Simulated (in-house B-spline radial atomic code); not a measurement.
Orbital energies and mean radii along the 55-electron series, configuration [Kr] 4d10 4f9. The effective charge is n√(-2ε), a non-relativistic measure. Computed with a B-spline radial code for spherical atoms: non-relativistic Hartree-Fock, average of the configuration, point nuclei.

For ions that NIST doesn't list, the configuration is carried over from the isoelectronic series.

This level leaves out relativity, spin-orbit splitting included, which matters for heavy ions.

```json
{"ion": "Mt54+", "Z": "109", "energy of 3p (Eh)": "-332.6", "mean radius of 3p (bohr)": "0.13284", "energy of 4p (Eh)": "-147.03", "mean radius of 4p (bohr)": "0.27765", "energy of 4f (Eh)": "-119.18", "mean radius of 4f (bohr)": "0.2416", "energy of 3d (Eh)": "-308.24", "mean radius of 3d (bohr)": "0.11437", "effective charge of 3p": "77.374"}
{"ion": "Ds55+", "Z": "110", "energy of 3p (Eh)": "?", "mean radius of 3p (bohr)": "?", "energy of 4p (Eh)": "?", "mean radius of 4p (bohr)": "?", "energy of 4f (Eh)": "?", "mean radius of 4f (bohr)": "?", "energy of 3d (Eh)": "?", "mean radius of 3d (bohr)": "?", "effective charge of 3p": "?"}
{"ion": "Rg56+", "Z": "111", "energy of 3p (Eh)": "?", "mean radius of 3p (bohr)": "?", "energy of 4p (Eh)": "?", "mean radius of 4p (bohr)": "?", "energy of 4f (Eh)": "?", "mean radius of 4f (bohr)": "?", "energy of 3d (Eh)": "?", "mean radius of 3d (bohr)": "?", "effective charge of 3p": "?"}
{"ion": "Cn57+", "Z": "112", "energy of 3p (Eh)": "-358.8", "mean radius of 3p (bohr)": "0.12878", "energy of 4p (Eh)": "-160.42", "mean radius of 4p (bohr)": "0.2679", "energy of 4f (Eh)": "-131.4", "mean radius of 4f (bohr)": "0.23189", "energy of 3d (Eh)": "-333.58", "mean radius of 3d (bohr)": "0.11077", "effective charge of 3p": "80.364"}
{"ion": "Fl59+", "Z": "114", "energy of 3p (Eh)": "-376.83", "mean radius of 3p (bohr)": "0.12621", "energy of 4p (Eh)": "-169.66", "mean radius of 4p (bohr)": "0.26177", "energy of 4f (Eh)": "-139.87", "mean radius of 4f (bohr)": "0.22585", "energy of 3d (Eh)": "-351.04", "mean radius of 3d (bohr)": "0.10849", "effective charge of 3p": "82.358"}
{"ion": "Mc60+", "Z": "115", "energy of 3p (Eh)": "-386.01", "mean radius of 3p (bohr)": "0.12496", "energy of 4p (Eh)": "-174.37", "mean radius of 4p (bohr)": "0.25881", "energy of 4f (Eh)": "-144.2", "mean radius of 4f (bohr)": "0.22296", "energy of 3d (Eh)": "-359.93", "mean radius of 3d (bohr)": "0.10739", "effective charge of 3p": "83.356"}
{"ion": "Lv61+", "Z": "116", "energy of 3p (Eh)": "-395.3", "mean radius of 3p (bohr)": "0.12373", "energy of 4p (Eh)": "-179.15", "mean radius of 4p (bohr)": "0.25592", "energy of 4f (Eh)": "-148.59", "mean radius of 4f (bohr)": "0.22014", "energy of 3d (Eh)": "-368.94", "mean radius of 3d (bohr)": "0.1063", "effective charge of 3p": "84.353"}
{"ion": "Ts62+", "Z": "117", "energy of 3p (Eh)": "-404.71", "mean radius of 3p (bohr)": "0.12253", "energy of 4p (Eh)": "-183.99", "mean radius of 4p (bohr)": "0.25309", "energy of 4f (Eh)": "-153.04", "mean radius of 4f (bohr)": "0.21739", "energy of 3d (Eh)": "-378.06", "mean radius of 3d (bohr)": "0.10524", "effective charge of 3p": "85.351"}
{"ion": "Og63+", "Z": "118", "energy of 3p (Eh)": "-414.23", "mean radius of 3p (bohr)": "0.12135", "energy of 4p (Eh)": "-188.89", "mean radius of 4p (bohr)": "0.25032", "energy of 4f (Eh)": "-157.56", "mean radius of 4f (bohr)": "0.21471", "energy of 3d (Eh)": "-387.29", "mean radius of 3d (bohr)": "0.1042", "effective charge of 3p": "86.348"}
```

(1) Fill in the row of Ds55+.

(2) Fill in the row of Rg56+.

(3) How does the screening of 3p change?

Answers

(1) energy of 3p (Eh): -341.22; mean radius of 3p (bohr): 0.13146; energy of 4p (Eh): -151.43; mean radius of 4p (bohr): 0.27433; energy of 4f (Eh): -123.19; mean radius of 4f (bohr): 0.23827; energy of 3d (Eh): -316.58; mean radius of 3d (bohr): 0.11314; effective charge of 3p: 78.371.

(2) energy of 3p (Eh): -349.96; mean radius of 3p (bohr): 0.13011; energy of 4p (Eh): -155.89; mean radius of 4p (bohr): 0.27108; energy of 4f (Eh): -127.27; mean radius of 4f (bohr): 0.23503; energy of 3d (Eh): -325.03; mean radius of 3d (bohr): 0.11194; effective charge of 3p: 79.367.

(3) Z less the effective charge goes from 31.63 at Z = 109 to 31.65 at Z = 118.

Time and hardware: 9 timed runs behind this took 0.05 to 0.09 s of wall time each (median 0.08 s), on one thread (processor not recorded).
